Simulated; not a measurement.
Relaxation path of [Si4]+ (start arrangement: tetrahedron). Method: PBE-D3(BJ)/def2-TZVP, unrestricted.

```xyz
4

Si     0.0000     0.0000     1.3454
Si     1.2787     0.0000    -0.4485
Si    -0.6393     1.1073    -0.4485
Si    -0.6393    -1.1073    -0.4485
```
Charge +1, spin multiplicity 2.

Energy above the end point at the optimiser's evaluations (trial steps that it rejected included):

```
evaluation | kcal/mol
        1 | ############################## 57.48
        2 | ################# 33.33
        3 | ############ 22.89
        4 | ########### 21.24
        5 | ########### 20.27
        6 | ######## 14.67
        7 | ### 5.99
        8 | ## 3.85
        9 |  0.19
       10 |  0.01
       11 |  0.00
       12 |  0.00
       13 |  0.00
       14 |  0.00
```

Distances along the way (Å):

```tsv
evaluation	Si2–Si4	Si3–Si4
1	2.21	2.21
3	2.49	2.49
6	2.87	2.87
8	3.36	3.36
11	3.43	3.43
14	3.43	3.43
```

Outcome: the atoms rearrange to a network that is three-dimensional, 4 bonds (1 Si with 1 neighbour, 2 Si with 2 neighbours, 1 Si with 3 neighbours); first-order saddle, 105i cm⁻¹ (Cs). The multiplicity was held at 2; other spin states were not compared, and one may lie lower. Following the imaginary mode down leads 20.1 kcal/mol lower, to a minimum (planar, 5 bonds (2 Si with 2 neighbours, 2 Si with 3 neighbours); D2h). Another start of this set ends 8.75 kcal/mol lower than that end (planar, 4 bonds (4 Si with 2 neighbours); D2h). <S²> = 0.76.
